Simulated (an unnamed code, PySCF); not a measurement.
C2HCl2, doublet, geometry from GFN2-xTB, with bond 4-3 at 1.4 times its length. Base run: CASSCF(3,3)/STO-3G run with PySCF.

Here is a job for PySCF.
```python
from pyscf import gto, scf, mcscf
import numpy

mol = gto.Mole()
mol.atom = '''
    Cl    1.83959043   -0.15444196    0.10249302
    C     0.41788841   -0.96156335    0.11193166
    C    -0.85236111   -0.76555476    0.03260874
    Cl   -1.88829768    1.50254705   -0.23380709
    H    -1.59683253   -1.53858327    0.07107699
'''
mol.basis = 'sto-3g'
mol.spin = 1
mol.verbose = 3
mol.build()

mf = scf.ROHF(mol)
mf.kernel()
mc = mcscf.CASSCF(mf, 3, 3)
mc.fix_spin_(ss=0.75)
mc.kernel()
occ = numpy.linalg.eigvalsh(mc.fcisolver.make_rdm1(mc.ci, mc.ncas, mc.nelecas))[::-1]
ss = mc.fcisolver.spin_square(mc.ci, mc.ncas, mc.nelecas)[0]
print('natural occupations', occ.round(4), ' <S^2>', round(ss, 4))
```

Programs used: unnamed code, PySCF; a row that names a program was run with it.

Variants of this job, named by their change:

| change | ΔE vs base (mEh) | natural occupations | <S^2> of the state | outcome |
|---|---|---|---|---|
| base | 0.000 | 1.81 1.00 0.19 | 0.75 | converged |
| state_average = 2 states | [?] | - | - | converged |
| fix_spin_ = off | 0.000 | 1.81 1.00 0.19 | 0.75 | converged |
| code = unnamed; correction = SC-NEVPT2, all electrons | -122.6 | - | - | converged |
| active space = 5 electrons, 5 orbitals | [?] | [?] | 0.75 | converged |
| correction = SC-NEVPT2 | -122.6 | 1.81 1.00 0.19 | 0.75 | converged |
| active space = 9 electrons, 7 orbitals | - | - | - | not converged |
| solver = newton | 18.517 | 1.81 1.00 0.19 | 0.75 | converged, but on a higher solution than the base |
| active space = 7 electrons, 6 orbitals | -64.091 | 2.00 1.89 1.83 1.00 0.18 0.11 | 0.75 | converged |
| active space = 3 electrons, 4 orbitals | -0.805 | 1.81 1.00 0.19 0.00 | 0.75 | converged |
| code = unnamed | 0.008 | - | - | converged |

### Question
Some entries are withheld; supply them.

### Answer

- state_average = 2 states, ΔE vs base (mEh): 60.769
- active space = 5 electrons, 5 orbitals, ΔE vs base (mEh): -62.043
- active space = 5 electrons, 5 orbitals, natural occupations: 1.89 1.83 1.00 0.18 0.11

Active orbitals are taken around the Fermi level unless the row says otherwise; CASSCF can end in different local minima, and two programs can end on different orbitals. State-averaged rows give the lowest state.

Open shells are given as the SCF converged; they aren't shown to be the lowest states, and a large step between rows can be another state.
